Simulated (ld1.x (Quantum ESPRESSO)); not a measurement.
## Pseudopotential generation for polonium: PAW, PBE, scalar-relativistic.

```
Element                 : polonium
Generator               : ld1.x (Quantum ESPRESSO) 7.5
Type                    : PAW
Functional              : PBE
Relativity              : scalar-relativistic
Frozen core             : [Xe] 4f14
Valence charge          : 16
Reference configuration : 5d10 6s2 6p4
Partial waves           : 6s (bound): rcut 1.60, rcutus 1.85 bohr; 6s channel at 0.85 Ry: rcut 1.60, rcutus 1.85 bohr; 6p (bound): rcut 1.40, rcutus 1.75 bohr; 6p channel at 3.1 Ry: rcut 1.40, rcutus 1.75 bohr; 5d (bound): rcut 1.50, rcutus 2.00 bohr; 5d channel at 1.2 Ry: rcut 1.50, rcutus 2.00 bohr
Local potential         : all-electron potential smoothed inside 1.50 bohr (lloc = -1)
Core correction         : Bessel-smoothed model core inside 1.25 bohr
Augmentation charge     : BESSEL, radius 1.35 bohr
```

Problem. Does the generator finish with these settings?

Solution. No. ld1.x (Quantum ESPRESSO) 7.5 stopped with "run_pseudo: Errors in PS-KS equation": the pseudo-atom solver did not find the valence states with the expected number of nodes, which is the usual sign of a ghost state. Before that it printed "Warning: n=2, l=1 expected 0 nodes, found 1".

Time and hardware: the run behind this lasted 0.86 s of wall time on one thread (processor not recorded).
